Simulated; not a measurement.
`B[SiH2][SiH2][SiH2]Cl` + `N[Si](F)(F)Cl` → `F[Si](F)(Cl)N[SiH2]Cl` + `B[SiH2][SiH3]`  (cleavage of the Si–Si bond)

Calculated with an electronic-structure code (gas phase, PBE0-D4/def2-TZVP geometries, no zero-point term in ΔE). CCSD(T)/CBS is the MP2 limit (def2-TZVPP, def2-QZVPP) plus CCSD(T) − MP2 in def2-TZVPP, frozen cores. This one scheme is used for every species. Functionals use def2-TZVPP. B3LYP here is the variant with VWN-RPA as its local correlation; programs differ in this. One conformer a species, not always the lowest. Close contacts that the SMILES don't draw, and that count in the energies: Cl···B 2.10 Å in `B[SiH2][SiH2][SiH2]Cl`.

`B[SiH2][SiH2][SiH2]Cl`:

Cartesian coordinates in Å:
```
B 1.741 0.609 -0.349
Si 1.093 -0.735 1.008
Si -1.243 -0.504 0.952
Si -1.448 0.442 -1.181
Cl 0.517 0.229 -2.007
H 1.463 1.753 -0.109
H 2.807 0.419 -0.864
H 1.558 -0.475 2.401
H 1.374 -2.164 0.687
H -2.079 -1.735 0.991
H -1.806 0.491 1.905
H -2.288 -0.235 -2.200
H -1.689 1.904 -1.235
```

`N[Si](F)(F)Cl`:

```xyz
7

N     0.178    0.414   -0.993
Si   -0.199   -0.324    0.465
F    -1.743   -0.153    0.734
F     0.156   -1.857    0.365
Cl    0.751    0.377    2.117
H     1.046    0.221   -1.464
H    -0.190    1.321   -1.226
```

`F[Si](F)(Cl)N[SiH2]Cl`:

Z-matrix (Å, degrees):
```
Si
F 1 1.577
Cl 1 2.019 2 106.6
F 1 1.576 2 106.9 3 -117.9
N 1 1.690 2 112.5 3 123.7
Si 5 1.725 1 128.9 2 110.2
H 5 1.012 1 115.5 2 -78.0
Cl 6 2.053 5 112.1 1 88.5
H 6 1.478 5 108.1 1 -153.9
H 6 1.474 5 108.8 1 -30.5
```

`B[SiH2][SiH3]`:

```xyz
10

B     0.442   -1.506    1.070
Si    0.025   -0.732   -0.713
Si   -0.320    1.547   -0.228
H     1.561   -1.513    1.491
H    -0.432   -1.883    1.794
H    -1.225   -1.245   -1.340
H     1.135   -0.809   -1.705
H     0.915    2.149    0.343
H    -1.422    1.708    0.758
H    -0.679    2.283   -1.470
```

CCSD(T)/CBS gives -43.8 kJ/mol.

Problem. Another level gave -46.8 kJ/mol. Which?
A. r2SCAN0/def2-TZVPP
B. r2SCAN-D4/def2-TZVPP
C. BLYP/def2-TZVPP
D. B3LYP-D4/def2-TZVPP

Solution. D. B3LYP-D4 -46.8, r2SCAN0 -37.7, r2SCAN-D4 -33.3, BLYP -53.5 kJ/mol.

Largest T1 diagnostic among the species: 0.014.

At CCSD(T), def2-SVP lies −3.8 kJ/mol from the extrapolated value and def2-TZVPP −3.2 kJ/mol. The D4 term adds +9.8 kJ/mol with B3LYP and +4.7 kJ/mol with PBE0; it sums over pairs of atoms, weighted by their polarisabilities, and B3LYP, whose exchange is more repulsive, gets the larger term.

CCSD(T)/CBS has its own doubt, a few kJ/mol and more with outer-core shells, so smaller differences from it don't rank the levels.

Wall times of runs on species here (7 to 13 atoms): CCSD(T)/def2-SVP single point (4 runs), 2.2 to 12 s each on 2 to 4 threads, plus one NVIDIA H100 GPU for one of the runs; B3LYP-D4/def2-TZVPP single point (4 runs), 6 to 12 s each on 2 to 4 threads, plus one NVIDIA H100 GPU for one of the runs; CCSD(T)/def2-TZVPP single point (4 runs), 11 s to 7.2 min each on 2 to 4 threads, plus one NVIDIA H100 GPU for 2 of the runs; PBE0-D4/def2-TZVP vibrational analysis (3 runs), 2 to 4.8 min each on 2 to 4 threads, plus one NVIDIA H100 GPU for one of the runs. They ran on Arm Neoverse V1 or Intel Xeon Platinum 8259CL (where recorded). Some hosts and some GPUs were shared, so the times are rough. The program was a development build.
